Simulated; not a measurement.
Consider the formal exchange of groups at a Ge–O bond: `CC(C)(C)[O][Ge][Cl]` + `CC=O` → `[CH3][Ge][Cl]` + `CC(C)(C)OC=O`.

Calculated with an electronic-structure code (gas phase, PBE0-D4/def2-TZVP geometries, no zero-point term in ΔE). CBS: MP2 limit from def2 TZ/QZ plus the TZ coupled-cluster correction, frozen cores. This one scheme is used for every species. Functionals use def2-TZVPP. HSE06 is defined as in plane-wave codes. For Ge outer-core shells are correlated without core-valence functions, which leaves a few kJ/mol of doubt a bond. Scalar relativity is left out up to krypton. Each species was taken in one conformer, which may not be the lowest.

`CC(C)(C)[O][Ge][Cl]`:

```xyz
16

C     0.362    0.710   -1.168
C    -0.202   -0.130   -0.034
C     0.903   -0.652    0.871
C    -1.030   -1.281   -0.583
O    -1.114    0.664    0.739
Ge   -1.171    2.115    1.724
Cl    0.917    2.897    1.693
H    -0.449    1.107   -1.782
H     1.006    0.100   -1.805
H     0.952    1.542   -0.781
H     1.566   -1.316    0.311
H     0.475   -1.219    1.700
H     1.499    0.168    1.274
H    -1.844   -0.900   -1.203
H    -1.462   -1.861    0.234
H    -0.410   -1.943   -1.191
```

`CC=O`:

```xyz
7

C    -0.624    0.155   -0.059
C     0.815   -0.229    0.059
O     1.313   -1.184   -0.470
H    -1.074    0.190    0.939
H    -1.165   -0.547   -0.691
H    -0.698    1.168   -0.469
H     1.433    0.447    0.692
```

`[CH3][Ge][Cl]`:

Cartesian coordinates in Å:
```
C -0.110 0.622 -0.052
Ge 0.219 -1.039 -1.087
Cl 0.402 -2.367 0.656
H -0.251 1.483 -0.709
H 0.737 0.808 0.616
H -0.996 0.493 0.576
```

`CC(C)(C)OC=O`:

Z-matrix (Å, degrees):
```
C
C 1 1.517
H 1 1.092 2 110.6
H 1 1.092 2 109.9 3 119.9
H 1 1.092 2 110.6 3 -120.3
C 2 1.519 1 110.7 3 177.5
C 2 1.519 1 110.7 3 -57.3
O 2 1.464 1 102.9 3 60.1
H 6 1.092 2 109.2 1 59.4
H 6 1.092 2 110.4 1 -59.2
H 6 1.089 2 111.5 1 179.5
H 7 1.088 2 111.5 1 -179.5
H 7 1.092 2 109.2 1 -59.4
H 7 1.092 2 110.4 1 59.2
C 8 1.325 2 121.3 1 180.0
O 15 1.198 8 127.9 2 0.0
H 15 1.102 8 108.3 2 -180.0
```

```json
{"level": "PBE0-D4", "ΔE (kcal/mol)": "13.0"}
{"level": "ωB97M-V", "ΔE (kcal/mol)": "13.8"}
{"level": "HSE06", "ΔE (kcal/mol)": "12.2"}
{"level": "CCSD/def2-SVP", "ΔE (kcal/mol)": "14.6"}
```

Question: What does CCSD(T)/CBS give? (Best estimate.)

Answer: the program gave: +14.8 kcal/mol. The listed levels differ from it by -1.8, -1.0, -2.6, -0.2 kcal/mol.

Largest T1 diagnostic among the species: 0.014.

The D4 term adds +1.4 kcal/mol with B3LYP and +0.9 kcal/mol with PBE0; it sums over pairs of atoms, weighted by their polarisabilities, and B3LYP, whose exchange is more repulsive, gets the larger term. In def2-TZVPP, CCSD(T) changes the Hartree–Fock value by +1.0 kcal/mol (the triples alone add +0.2 kcal/mol) and MP2 changes it by +2.0 kcal/mol.

B3LYP here is the variant with VWN-RPA as its local correlation; programs differ in this.

CCSD(T)/CBS has its own doubt, a few kJ/mol and more with outer-core shells, so smaller differences from it don't rank the levels.

Wall times of runs on species here (6 to 17 atoms): CCSD(T)/def2-SVP single point (4 runs), 0.55 to 7.5 s each on 2 to 4 threads, plus one NVIDIA H100 GPU for 2 of the runs; PBE0-D4/def2-TZVPP single point (4 runs), 0.75 to 6.5 s each on 2 to 4 threads, plus one NVIDIA H100 GPU for 2 of the runs; B97M-V/def2-TZVPP single point (4 runs), 2.5 to 9 s each on 2 to 4 threads, plus one NVIDIA H100 GPU for 2 of the runs; PBE0-D4/def2-TZVP relaxation (4 runs), 12 to 23 s each on 2 to 4 threads, plus one NVIDIA H100 GPU for 2 of the runs; CCSD(T)/def2-TZVPP single point (4 runs), 8.5 to 27 s each on 2 to 4 threads, plus one NVIDIA H100 GPU for 2 of the runs; PBE0-D4/def2-TZVP vibrational analysis (3 runs), 21 s to 2.3 min each on 2 to 4 threads, plus one NVIDIA H100 GPU for one of the runs. They ran on AMD EPYC 7R13 or Arm Neoverse V1 (where recorded). Some hosts and some GPUs were shared with other jobs. The program was a development build.
